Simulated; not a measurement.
Reactions of `B[O][Ga]([Cl])[O][SiH3]`.

Isolated molecules relaxed with PBE0-D4/def2-TZVP; ΔE leaves out vibrations. CCSD(T)/CBS is the MP2 limit (def2-TZVPP, def2-QZVPP) plus CCSD(T) − MP2 in def2-TZVPP, frozen cores. This one scheme is used for every species. For Ga, Ge outer-core shells are correlated without core-valence functions, which leaves a few kJ/mol of doubt a bond. Scalar relativity is left out up to krypton. One conformer a species, not always the lowest. Close contacts that the SMILES don't draw, and that count in the energies: H···Al 2.01 Å in `B[CH](B)[AlH2]`.

Q: Order these by ΔE at CCSD(T)/CBS, lowest first. (An estimate is asked.)
A. `B[O][Ga]([Cl])[O][SiH3]` + `C=CS` → `BSC=C` + `[OH][Ga]([Cl])[O][SiH3]`
B. `B[O][Ga]([Cl])[O][SiH3]` + `CNC` → `BN(C)C` + `[OH][Ga]([Cl])[O][SiH3]`
C. `B[O][Ga]([Cl])[O][SiH3]` + `B[CH2][AlH2]` → `B[CH](B)[AlH2]` + `[OH][Ga]([Cl])[O][SiH3]`
D. `B[O][Ga]([Cl])[O][SiH3]` + `CN[SiH3]` → `BCN[SiH3]` + `[OH][Ga]([Cl])[O][SiH3]`
E. `B[O][Ga]([Cl])[O][SiH3]` + `[OH][GeH2][F]` → `B[O][GeH2][F]` + `[OH][Ga]([Cl])[O][SiH3]`

A: B (-7.5 kcal/mol), E (-1.4 kcal/mol), A (+5.4 kcal/mol), C (+17.0 kcal/mol), D (+31.2 kcal/mol).

Largest T1 diagnostic: 0.014, for `BSC=C`.

Wall-clock times of runs on species here: CCSD(T)/def2-QZVPP single point (2 runs), 3.1 s to 5.6 min each. They ran on 2 to 4 threads of AMD EPYC 7R13 or Intel Xeon Platinum 8488C, plus one NVIDIA H100 GPU for one of the runs. Shared hosts and GPUs; development build.
